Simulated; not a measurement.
The protactinium ion Pa82+, configuration [He] 2s2 2p5 (the NIST ground configuration).

Method: non-relativistic Kohn-Sham, LDA (Slater exchange, Perdew-Wang correlation), spin-unpolarised, spherical densities, point nucleus; relativity is left out, which matters for an element this heavy; computed with a radial shooting solver on a logarithmic mesh with Libxc functionals.

Energy parts (eV):
part                      energy
total                 -404851.44
kinetic                404822.36
electron-nucleus      -827018.15
Hartree                 20840.23
exchange-correlation    -3495.87

Orbitals (lengths in bohr, moments of r in powers of bohr; r(max) is where P^2 peaks):
orbital  occ.  eigenvalue (eV)   r(max)      <r^2>  <1/r>
1s          2        -106666.2  0.01104  0.0003683  90.47
2s          2        -24831.17  0.05910   0.005441  21.88
2p          5        -24434.39  0.04562   0.003971  21.86

The highest occupied level is 2p at -24434 eV. For comparison, the ionisation energy in NIST's Atomic Spectra Database is 25080 eV (theoretical). In exact Kohn-Sham theory the highest level is minus the ionisation energy, but local and semilocal functionals leave it too shallow, through self-interaction and a potential that decays too fast; potentials with the right tail come closer. Summed over all electrons, <r^2> = 0.03147 bohr^2, which gives a Langevin (diamagnetic) susceptibility term of -0.0249 x 10^-6 cm^3/mol. Virial ratio -V/T = 2.00007. The electron density at the nucleus is 5.295e+05 e/bohr^3.

Beside tabulated values, note that spin-unpolarised runs miss the spin-polarisation part of the exchange energy of open shells.

Run time: the run behind this needed 0.03 s (wall time) on one thread (processor not recorded).
